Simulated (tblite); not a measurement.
Species: C18H10.
Atom-mapped SMILES: `[CH:1]#[C:2][c:3]1[cH:4][cH:5][c:6]2[c:7]3[c:8]([cH:9][cH:10][cH:11][c:12]13)-[c:13]1[cH:14][cH:15][cH:16][cH:17][c:18]1-2` (hydrogens: H19 on C1; H20 on C4; H21 on C5; H22 on C9; H23 on C10; H24 on C11; H25 on C14; H26 on C15; H27 on C16; H28 on C17)

Calculated harmonic vibrations of the isolated species, GFN2-xTB (tblite), most abundant isotopes, no scaling. This tight-binding method is rough: wavenumbers can miss measured ones by several per cent, in bad cases by 10 to 20.

Harmonic wavenumbers (cm⁻¹): 55.9, 103.3, 107.5, 124.7, 155.8, 200.9, 233.2, 279.0, 324.2, 362.3, 367.2, 398.9, 421.2, 440.2, 459.0, 514.8, 536.9, 538.6, 545.4, 561.3, 599.5, 605.1, 655.1, 667.9, 678.9, 691.2, 712.5, 728.9, 776.8, 779.1, 799.0, 836.7, 840.2, 877.0, 891.4, 907.4, 908.5, 924.2, 924.7, 925.6, 1021.8, 1070.1, 1074.0, 1102.3, 1125.2, 1169.0, 1180.0, 1184.7, 1202.8, 1220.9, 1241.4, 1268.0, 1268.4, 1330.6, 1345.8, 1366.1, 1389.0, 1418.3, 1429.0, 1440.8, 1471.2, 1483.0, 1578.2, 1587.0, 1595.8, 1602.1, 1616.8, 2246.2, 3070.2, 3071.9, 3072.8, 3076.6, 3080.3, 3082.9, 3084.0, 3088.6, 3091.5, 3395.5.

A = 1001, B = 318.8, C = 241.8 MHz; mass 226.078 u (most abundant isotopes); point group Cs, symmetry number 1.

Problem. What is the zero-point energy?

Solution. ½Σν̃ = 45801 cm⁻¹ = 547.91 kJ/mol.

Problem. What is S at 200 K and 1 bar for an ideal gas of classical rigid rotors and harmonic oscillators?

Solution. Translation 168.16, rotation 131.83, vibration 93.00: S = 393.0 J/(mol K).

Problem. And Cp and H(200 K) − H(0)?

Solution. Cp = 159.80 J/(mol K), of which vibrations give 126.54 (their classical limit is 78 R = 648.5); H(200 K) − H(0) = 17.68 kJ/mol without the zero-point energy, 11.03 from vibrations.

Problem. Blend soft modes into free rotors: weight 1/[1 + (100 cm⁻¹/ν̃)⁴] for the oscillator and the rest for a rotor with moment μB/(μ + B), μ = h/(8π²ν), B = 10⁻⁴⁴ kg m². What vibrational entropy results?

Solution. 89.71 J/(mol K) in place of 93.00, which changes −T·S at 200 K by +0.66 kJ/mol.

Problem. What must be added to the electronic energy to get the Gibbs energy at 200 K and 1 bar?

Solution. ZPE + [H(200 K) − H(0)] − T·S = 547.91 + 17.68 − 78.60 = 486.99 kJ/mol.

Problem. How do the functions run with temperature in this model?

Solution. 
| T (K) | S (J/(mol K)) | Cp (J/(mol K)) | H − H(0) (kJ/mol) | G − H(0) (kJ/mol) | ln q(vib) |
| --- | --- | --- | --- | --- | --- |
| 150 | 353.0 | 120.6 | 10.68 | -42.27 | 2.96 |
| 250 | 433.0 | 200.6 | 26.69 | -81.57 | 6.27 |
| 298.15 | 471.7 | 239.3 | 37.28 | -103.35 | 8.01 |
| 400 | 552.7 | 313.8 | 65.56 | -155.53 | 11.91 |
| 600 | 701.9 | 421.1 | 139.87 | -281.28 | 19.91 |
| 900 | 892.2 | 514.4 | 281.63 | -521.38 | 31.58 |

q(vib) and H(0) count from the zero-point level.

Problem. Which modes carry the vibrational entropy at 200 K?

Solution. 55.9 cm⁻¹: 15.94; 103.3 cm⁻¹: 10.97; 107.5 cm⁻¹: 10.66; 124.7 cm⁻¹: 9.49; 155.8 cm⁻¹: 7.79; 200.9 cm⁻¹: 5.94 J/(mol K); the other 72 give 32.20 together.

Hindered rotation and anharmonicity are outside this model.

Timing: the GFN2-xTB harmonic vibrations run behind this (28 atoms in its input) needed 2.4 s of wall time on one thread of Arm Neoverse V1. The host was shared with other jobs.
